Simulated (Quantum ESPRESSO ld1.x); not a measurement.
All-electron atom: At V in [Hg] 6p1. Method: Dirac Kohn-Sham, BLYP, spin-unpolarised, spherical densities, point nucleus; open shells fill j = l - 1/2 first; computed with ld1.x of Quantum ESPRESSO 7.5.

Spin-orbit splittings of the eigenvalues, e(l+1/2) - e(l-1/2), with zeta = 2 splitting/(2l+1) and mean radii in bohr:

| shell | occ. | splitting (eV) | zeta (eV) | <r> j=l-1/2 | <r> j=l+1/2 |
|---|---|---|---|---|---|
| 2p | 6 | 2602 | 1734 | 0.05195 | 0.06125 |
| 3p | 6 | 586.5 | 391.0 | 0.1559 | 0.1728 |
| 3d | 10 | 123.3 | 49.31 | 0.1498 | 0.1548 |
| 4p | 6 | 146.5 | 97.67 | 0.3632 | 0.3983 |
| 4d | 10 | 27.31 | 10.92 | 0.4000 | 0.4110 |
| 4f | 14 | 6.498 | 1.857 | 0.4148 | 0.4207 |
| 5p | 6 | 29.97 | 19.98 | 0.8337 | 0.9189 |
| 5d | 10 | 3.992 | 1.597 | 1.091 | 1.125 |
| 6p | 1 | 4.596 | 3.064 | 2.048 | 2.245 |

Run time: the calculation behind this took 1.6 s (wall time) on one thread (processor not recorded).
